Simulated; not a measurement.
Values are calculated unless marked as measured or tabulated.
Pa4.25+, 86.75 electrons, occupied as [Xe] 4f14 5d10 5f(up 1, down 1) 6p6 6s(up 0.75, down 0) (fractional occupations, a model configuration).

Code: a radial shooting solver on a logarithmic mesh with Libxc functionals. Model: scalar-relativistic Kohn-Sham, LDA (Slater exchange, Perdew-Wang correlation), spin-polarised, spherical densities, point nucleus.

Energy parts (eV):
total: -739806.63
kinetic: 866993.89
electron-nucleus: -1867055.96
Hartree: 272440.58
exchange-correlation: -12185.14

Orbitals (lengths in bohr, moments of r in powers of bohr; <r^-3> diverges for s and p1/2; r(max) is where P^2 peaks):
orbital  occ.  eigenvalue (eV)      <r>  <r^-3>    r(max)
1s up       1        -113012.5  0.01387       -  0.008280
1s down     1        -113012.4  0.01387       -  0.008280
2s up       1        -21076.98  0.05825       -   0.04911
2s down     1        -21076.94  0.05825       -   0.04911
2p up       3        -17578.42  0.05414   45350   0.04185
2p down     3        -17578.39  0.05414   45350   0.04185
3s up       1        -5331.477   0.1503       -    0.1389
3s down     1        -5331.443   0.1503       -    0.1389
3p up       3        -4358.171   0.1543   10950    0.1415
3p down     3        -4358.137   0.1543   10950    0.1415
3d up       5        -3500.972   0.1403    1229    0.1155
3d down     5        -3500.939   0.1403    1229    0.1155
4s up       1        -1378.325   0.3260       -    0.3096
4s down     1        -1378.275   0.3260       -    0.3096
4p up       3        -1060.350   0.3509    2863    0.3306
4p down     3        -1060.294   0.3509    2863    0.3306
4d up       5        -736.2130   0.3644   291.9    0.3338
4d down     5        -736.1522   0.3644   292.0    0.3338
4f up       7        -390.5988   0.3622   64.77    0.2904
4f down     7        -390.5372   0.3622   64.78    0.2904
5s up       1        -335.9079   0.6812       -    0.6454
5s down     1        -335.7874   0.6810       -    0.6454
5p up       3        -237.9621   0.7673   670.9    0.7174
5p down     3        -237.8072   0.7670   671.4    0.7174
5d up       5        -134.0551   0.9042   55.22    0.8149
5d down     5        -133.8015   0.9032   55.37    0.8145
6s up    0.75         -85.2366    1.473       -     1.368
6s down     0         -84.6782    1.474       -     1.368
6p up       3         -60.2516    1.755   123.9     1.611
6p down     3         -59.7802    1.760   122.7     1.613
5f up       1         -41.5730    1.378   5.634     1.088
5f down     1         -41.1422    1.380   5.653     1.085

The highest occupied level is 5f down at -41.142 eV. The configuration is held as typed, so some empty levels lie below it. The density falls to 0.001 e/bohr^3 at r = 3.46 bohr.

The calculation behind this took 0.4 s (wall time) on one thread (processor not recorded).
